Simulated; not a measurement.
```yaml
crystal:
  periodic: [false, false, false]
  atoms:
    - {symbol: K, position_ang: [-1.584377, -1.683199, 0.118583]}
    - {symbol: K, position_ang: [1.585671, 1.681955, -0.118930]}
    - {symbol: F, position_ang: [0.121187, -0.045929, 0.966563]}
    - {symbol: F, position_ang: [-0.122472, 0.047163, -0.966216]}
basis:
  gaussian: {orbitals: def2-TZVP, initial_orbitals: start.molden}
hamiltonian: {xc: {name: LC-wPBE, parameters: {omega: 0.15}}}
scf: {omitted_lower_state_checks: [starts]}
output: {orbitals: {seedname: orbitals}}
```

The file start.molden holds the orbitals of an earlier run on this structure, at another level or in another basis.

```sh
$ dft run in.yaml --threads 2 --pin off --events-out ev --progress --plain --max-ram 4352MiB
```

It prints (some lines left out):

```
Error: YAML parse error: error: line 10 column 19: hamiltonian.xc: the parameter omega has a unit: it is given as 0.15/bohr or 0.15/angstrom
 8 | basis:
 9 |   gaussian: {orbitals: def2-TZVP, initial_orbitals: start.molden}
10 | hamiltonian: {xc: {name: LC-wPBE, parameters: {omega: 0.15}}}
11 | scf: {omitted_lower_state_checks: [starts]}
12 | output: {orbitals: {seedname: orbitals}}
```

(1) Can the result of this run be used?

Answers

(1) No. The program refused the input. The range parameter needs its unit, as in omega: 0.15/bohr.

Run time: the calculation behind this (4 atoms in its input) lasted 0.05 s of wall time on 2 threads of Arm Neoverse V1. The host was shared, so the time is rough. The program was a development build.
